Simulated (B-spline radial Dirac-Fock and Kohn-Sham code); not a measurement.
Magnetic form factor of the 5f shell of Md⁴⁺

System: mendelevium as Md⁴⁺, [Rn] 5f11.

These are calculated numbers from a B-spline atomic structure program; the model is relativistic Hartree-Fock (Dirac-Fock) wave functions, averaged over the configuration. ⟨j_K⟩ is the integral of the 5f radial density with the spherical Bessel function j_K(4πsr), s = sin θ/λ.

Hund's rules give S = 3/2, L = 6, J = 15/2 for 5f11, so g = 1.200, and the dipole approximation is F = ⟨j0⟩ + C₂⟨j2⟩ with C₂ = (2 − g)/g = 0.667.

```csv
s (Å⁻¹),⟨j0⟩,⟨j2⟩,⟨j4⟩,⟨j6⟩,F (dipole)
0,1.0000,0.0000,0.0000,0.0000,1.0000
0.05,0.9788,0.0084,0.0000,0.0000,0.9844
0.1,0.9181,0.0321,0.0005,0.0000,0.9395
0.15,0.8259,0.0665,0.0022,0.0001,0.8703
0.2,0.7133,0.1058,0.0063,0.0003,0.7838
0.25,0.5917,0.1440,0.0132,0.0009,0.6877
0.3,0.4714,0.1766,0.0230,0.0022,0.5891
0.35,0.3599,0.2006,0.0351,0.0043,0.4937
0.4,0.2621,0.2149,0.0486,0.0076,0.4054
0.45,0.1803,0.2197,0.0625,0.0119,0.3267
0.5,0.1147,0.2162,0.0757,0.0172,0.2588
0.6,0.0280,0.1905,0.0972,0.0296,0.1550
0.7,-0.0125,0.1515,0.1092,0.0427,0.0884
0.8,-0.0233,0.1098,0.1116,0.0543,0.0499
0.9,-0.0181,0.0724,0.1060,0.0630,0.0302
1,-0.0061,0.0425,0.0948,0.0682,0.0222
1.1,0.0066,0.0208,0.0805,0.0698,0.0205
1.2,0.0173,0.0067,0.0652,0.0683,0.0217
1.4,0.0285,-0.0044,0.0370,0.0587,0.0255
1.6,0.0283,-0.0026,0.0165,0.0446,0.0266
```

Radial moments of the shell: ⟨r²⟩ = 1.165, ⟨r⁴⟩ = 2.518, ⟨r⁶⟩ = 9.449 in powers of bohr.
